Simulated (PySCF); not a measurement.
# Atomic charges by several schemes

Zr(C5H4SH)Cl3, C5H5Cl3SZr (singlet state).
Geometry (PBE0-D3(BJ)/def2-SVP, Å), atoms numbered from 1 in this order:
```xyz
15
C5H5Cl3SZr angstrom
Zr     0.083    0.246   -1.376
C      0.061   -0.959    0.813
S      0.496   -2.659    0.842
C     -1.260   -0.487    0.584
C     -1.228    0.929    0.626
C      0.105    1.333    0.867
C      0.904    0.171    0.985
H      1.811   -2.472    0.595
H     -2.134   -1.110    0.402
H     -2.080    1.591    0.473
H      0.462    2.360    0.927
H      1.978    0.140    1.165
Cl     2.284   -0.417   -1.924
Cl    -0.160    2.397   -2.311
Cl    -1.354   -1.139   -2.625
```

Density: PBE0/pcSseg-1 (def2-TZVP on Zr) (PySCF); schemes: Mulliken and ESP-fitted. Isolated species at its PBE0-D3(BJ)/def2-SVP geometry, gas phase. Atoms past krypton carry effective core potentials; spin–orbit coupling is left out.

Task: Do the Mulliken and ESP-fitted schemes agree on where the charge is highest?

Result: All schemes agree: Mulliken Zr1 (+0.829); ESP-fitted Zr1 (+0.552).

Task: Do the Mulliken and ESP-fitted schemes agree on where the charge is lowest?

Result: The schemes don't all agree: Mulliken C2 (-0.355); ESP-fitted C5 (-0.434).

Task: For which atoms does the sign change between the 2 schemes (beyond +0.03 e in one, beyond −0.03 e in another)?

Result: S3, C4 and C6. Atomic charges aren't observables, and each scheme defines them in its own way.

Task: What partial charge does each atom carry?

Result: In e:

```json
{"atom": "Zr1", "environment": "zirconium bonded to 5 C and 3 Cl", "Mulliken": "+0.829", "ESP-fitted": "+0.552"}
{"atom": "C2", "environment": "carbon bonded to 2 C, S and Zr", "Mulliken": "-0.355", "ESP-fitted": "-0.108"}
{"atom": "S3", "environment": "sulfur bonded to C and H", "Mulliken": "+0.086", "ESP-fitted": "-0.169"}
{"atom": "C4", "environment": "carbon bonded to 2 C, Zr and H", "Mulliken": "-0.070", "ESP-fitted": "+0.170"}
{"atom": "C5", "environment": "carbon bonded to 2 C, Zr and H", "Mulliken": "-0.088", "ESP-fitted": "-0.434"}
{"atom": "C6", "environment": "carbon bonded to 2 C, Zr and H", "Mulliken": "-0.088", "ESP-fitted": "+0.101"}
{"atom": "C7", "environment": "carbon bonded to 2 C, Zr and H", "Mulliken": "-0.056", "ESP-fitted": "-0.257"}
{"atom": "H8", "environment": "hydrogen on S3", "Mulliken": "+0.163", "ESP-fitted": "+0.225"}
{"atom": "H9", "environment": "hydrogen on C4", "Mulliken": "+0.129", "ESP-fitted": "+0.116"}
{"atom": "H10", "environment": "hydrogen on C5", "Mulliken": "+0.138", "ESP-fitted": "+0.221"}
{"atom": "H11", "environment": "hydrogen on C6", "Mulliken": "+0.140", "ESP-fitted": "+0.110"}
{"atom": "H12", "environment": "hydrogen on C7", "Mulliken": "+0.120", "ESP-fitted": "+0.186"}
{"atom": "Cl13", "environment": "chlorine bonded to Zr", "Mulliken": "-0.323", "ESP-fitted": "-0.242"}
{"atom": "Cl14", "environment": "chlorine bonded to Zr", "Mulliken": "-0.317", "ESP-fitted": "-0.229"}
{"atom": "Cl15", "environment": "chlorine bonded to Zr", "Mulliken": "-0.309", "ESP-fitted": "-0.241"}
```

Mean size of the charges over all atoms: ESP-fitted 0.224 e, Mulliken 0.214 e. Each set sums to the total charge, 0, to within 0.001 e. The ESP scheme is a least-squares fit of atom-centred charges to the potential on four shells outside the van der Waals surface, with the total charge fixed. The Mulliken scheme counts on each atom the diagonal of the density matrix times the overlap matrix over that atom's basis functions.

Task: How many electrons does the ESP-fitted scheme count on C5?

Result: Z − q = 6 − (-0.434) = 6.434.

Task: Sum the charges by element, for elements with more than one atom.

Result: 
```tsv
element	atoms	Mulliken	ESP-fitted
C	5	-0.656	-0.529
H	5	+0.690	+0.859
Cl	3	-0.949	-0.713
```

Timing: the PBE0/pcSseg-1 Zr:def2-TZVP NMR shielding run behind this (15 atoms in its input) took 82 s of wall time on one thread of Arm Neoverse V1, with a peak memory of 1.6 GiB. The host was shared with other jobs, which can slow a run.
